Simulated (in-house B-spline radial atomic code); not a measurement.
Spin-orbit splittings of orbital energies (j = l + 1/2 less j = l - 1/2) and ratios of mean radii (lower j over upper j) along the 76-electron series, configuration [Xe] 4f14 5d8. Computed with an all-electron radial atomic-structure program (B-spline basis): Dirac-Hartree-Fock, average of the configuration, finite nuclei.

```
  ion   Z  splitting of 4p (eV)  radius ratio of 4p  splitting of 5p (eV)  radius ratio of 5p  splitting of 4d (eV)  radius ratio of 4d
 Pt2+  78                93.063             0.92888                15.637             0.92004                17.565             0.97673
 Au3+  79                99.856             0.92714                17.391             0.92062                18.854             0.97633
 Hg4+  80                107.08             0.92538                19.328             0.92102                20.221             0.97593
 Tl5+  81                114.74             0.92358                21.449             0.92122                21.668             0.97552
 Pb6+  82                122.89             0.92176                23.756             0.92121                23.199             0.97511
 Bi7+  83                131.52              0.9199                26.257             0.92102                24.817             0.97469
 Po8+  84                140.68             0.91802                28.957             0.92065                26.525             0.97426
 At9+  85                150.39             0.91609                31.867             0.92014                28.326             0.97383
Rn10+  86                160.67             0.91414                34.993             0.91949                30.223             0.97338
Fr11+  87                171.56             0.91214                38.348             0.91872                 32.22             0.97293
Ra12+  88                183.08              0.9101                41.943             0.91783                34.321             0.97247
Ac13+  89                195.28             0.90802                45.789             0.91684                36.528             0.97201
Th14+  90                208.17             0.90589                49.897             0.91576                38.845             0.97153
Pa15+  91                 221.8             0.90372                54.285             0.91458                41.276             0.97104
 U16+  92                 236.2             0.90151                58.961             0.91332                43.825             0.97055
Np17+  93                251.43             0.89923                63.948             0.91197                46.495             0.97005
```

Question: With what power of Z does the column «splitting of 4p (eV)» change over this range?

Answer: A fit of the logarithm of its size against log Z from Z = 78 to 93 has slope 5.65. An unscreened hydrogenic electron would give 4 at low Z; screening and relativity both raise the apparent power.

Time and hardware: 16 timed runs behind this took 1.1 to 2.3 s of wall time each (median 1.6 s), on one thread (processor not recorded).
